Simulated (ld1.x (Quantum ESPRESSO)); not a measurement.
**BP86 TM dataset for Cf, scalar-relativistic all-electron reference.**

ld1.x (Quantum ESPRESSO) 7.5 input, shortened:

```
&input
   title='Cf', zed=98., rel=1, dft='BP', iswitch=3,
   config='[Rn] 5f10 6d0 7s1.5 7p0'
 /
 &inputp
   pseudotype=2, tm=.true., lloc=2,
   nlcc=.true., rcore=0.65
 /
4
7S  1  0   1.50   0.00  2.75  2.75  0.0
6P  2  1   6.00   0.00  2.10  2.10  0.0
5F  4  3  10.00   0.00  1.25  1.25  0.0
6D  3  2   0.00   0.00  3.00  3.00  0.0
 &test
   configts(1)='5f10 6p6 6d0 7s1.5 7p0'
 /
```

All-electron outer shells of the reference configuration (BP86, scalar-relativistic, ld1.x):

```csv
shell,level (eV),outermost node (bohr),outermost maximum (bohr)
5d,-129.73,0.39,0.71
6s,-59.63,0.69,1.18
6p,-27.46,0.79,1.44
5f,-7.36,0.38,0.87
7s,-6.76,1.56,3.17
6d,-3.62,0.94,2.35
7p,-2.98,2.03,4.61
```

Calculated quality:

| Item | Value |
| --- | --- |
| Cutoffs needed | 160 Ry and 200 Ry (the cutoffs (Ry, on a coarse ladder) from which the occupation-weighted sum of valence levels, in a spherical-Bessel basis at the reference potential, stays within 10 and 1 mRy of its value at 400 Ry) |
| Ghost test | ghost state, extra bound levels that the all-electron valence spectrum of the same l lacks: s at -12.5 eV; a true bound ghost makes a file unfit for plane-wave use (spherical-Bessel basis up to 400 Ry, 20 bohr box) |
| Configuration tests | 2 of 7 tests not solved or not reliable; not counted: 5f9 6p6 6d0 7s2 7p0 (solver errors, printed error -2166 eV); 5f10 6p5 6d0 7s2 7p0 (solver errors, printed error -2539 eV) |

Generation and tests took about 2.6 s on one core of a shared server CPU.
